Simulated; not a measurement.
`C[Si]([SiH3])(Cl)Cl` + H₂ → `C[SiH](Cl)Cl` + SiH₄ at 700 K and 1 bar (hydrogenolysis of the Si–Si bond).

Calculated with an electronic-structure code (gas phase, PBE0-D4/def2-TZVP geometries, no zero-point term in ΔE). CBS: MP2 limit from def2 TZ/QZ plus the TZ coupled-cluster correction, frozen cores. This one scheme is used for every species.

| species | CCSD(T)/CBS energy (Eh) | H − E (kJ/mol) | S (J/(mol·K)) |
| --- | --- | --- | --- |
| `C[Si]([SiH3])(Cl)Cl` | -1539.49431 | 264.2 | 528.1 |
| H₂ | -1.17544 | 46.8 | 155.3 |
| `C[SiH](Cl)Cl` | -1249.21450 | 192.8 | 424.0 |
| SiH₄ | -291.46306 | 115.5 | 252.9 |

H − E and S are ideal-gas, rigid-rotor, harmonic terms from PBE0-D4/def2-TZVP. For small species the MP2-based limit differs from directly extrapolated CCSD(T) by up to some mEh (0.8 for H₂); such offsets cancel only in part. 1 Eh = 2625.50 kJ/mol, R = 8.31446 J/(mol·K).

Task: By hand: ΔE, ΔH, ΔS and ΔG.

Result: ΔE = (-1249.21450) + (-291.46306) − (-1539.49431) − (-1.17544) = -0.00781 Eh = -20.5 kJ/mol. Δ(H − E) = 192.8 + 115.5 − 264.2 − 46.8 = -2.7, so ΔH = -23.2 kJ/mol. ΔS = 424.0 + 252.9 − 528.1 − 155.3 = -6.5 J/(mol·K). ΔG = -23.2 − 700 × (-6.5)/1000 = -18.6 kJ/mol.

Task: By hand: the equilibrium constant, and the temperature at which ΔG would vanish if ΔH and ΔS stayed fixed.

Result: log₁₀ K = −ΔG/(RT ln 10) = 1.4. ΔG = 0 at ΔH/ΔS = 3569 K, far beyond where these terms or the molecules hold.

The number of gas molecules stays the same, so ΔS is small and ΔH decides. A doubt of 5 kJ/mol in ΔE shifts log₁₀ K by 0.4 here. These are equilibria of isolated gas molecules and say nothing of rates. Largest T1 diagnostic: 0.011 (customary marks: 0.02 for closed shells, 0.045 for open ones).

Wall times of runs on species here (2 to 11 atoms): PBE0-D4/def2-TZVP relaxation (4 runs), 0.15 to 33 s each; PBE0-D4/def2-TZVP vibrational analysis (4 runs), 0.15 s to 3.2 min each. They ran on 2 to 4 threads (processor not recorded). The program was a development build.
